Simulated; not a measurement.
Program: an electronic-structure code. Geometries: PBE0-D4/def2-TZVP. ΔE: electronic, gas phase. CCSD(T)/CBS adds triple-zeta CCSD(T) − MP2 to the extrapolated MP2 energy (def2 sets, frozen cores). DFT in def2-TZVPP. HSE06 is defined as in plane-wave codes. Elements past krypton have def2 core potentials. For I outer-core shells are correlated without core-valence functions, which leaves a few kJ/mol of doubt a bond. Each species was taken in one conformer, which may not be the lowest.

`CC(=S)[SiH2]O` + HI → `O[SiH2]I` + `CC=S`  (ligand exchange at the Si–C bond)

**Question.** Is it downhill or uphill in electronic energy at CCSD(T)/CBS, and by how much? (Best estimate.)

**Answer.** The program gave: Downhill: ΔE = -84.3 kJ/mol.

**Question.** What do these levels give: PBE-QIDH, HSE06, CAM-B3LYP, RPA@PBE/def2-TZVPP, HF/def2-TZVPP, MP2/CBS(def2)? (Best estimate.)

**Answer.** The calculation gave: PBE-QIDH -86.4, HSE06 -86.5, CAM-B3LYP -82.6, RPA@PBE/def2-TZVPP -75.0, HF/def2-TZVPP -100.1, MP2/CBS(def2) -90.9 kJ/mol.

**Question.** What do rigid-rotor, harmonic-oscillator terms from PBE0-D4/def2-TZVP frequencies (298.15 K, 1 bar) make of the CCSD(T)/CBS value? (Best estimate.)

**Answer.** Computed: ΔZPE = +12.3 kJ/mol, ΔH = -74.3 kJ/mol, ΔS = 22 J/(mol·K), ΔG = -81.0 kJ/mol.

Largest T1 diagnostic among the species: 0.016.

Leaving LDA and LC-ωPBE aside and taking each functional with its dispersion term where it has one, the values, not all of them listed here, spread over 12.4 kJ/mol, from PBE-QIDH to BLYP-D4. LDA lies +14.2 kJ/mol from PBE without D4. From BLYP to BHLYP (50 % exact exchange), in def2-TZVPP and without D4, ΔE moves by −6.0 kJ/mol.

Wall-clock times of runs on species here (2 to 11 atoms): BLYP-D4/def2-TZVPP single point (4 runs), 0.3 to 9.7 s each; LC-wPBE/def2-TZVPP single point (3 runs), 1 to 9.6 s each; PBE0-D4/def2-TZVP relaxation (4 runs), 2 s to 1.9 min each; PBE0-D4/def2-TZVP vibrational analysis (4 runs), 3.6 s to 2 min each. They ran on 2 to 4 threads of various AMD EPYC, Arm Neoverse and Intel Xeon processors (where recorded). Some hosts were shared, so the times are rough. The program was a development build.
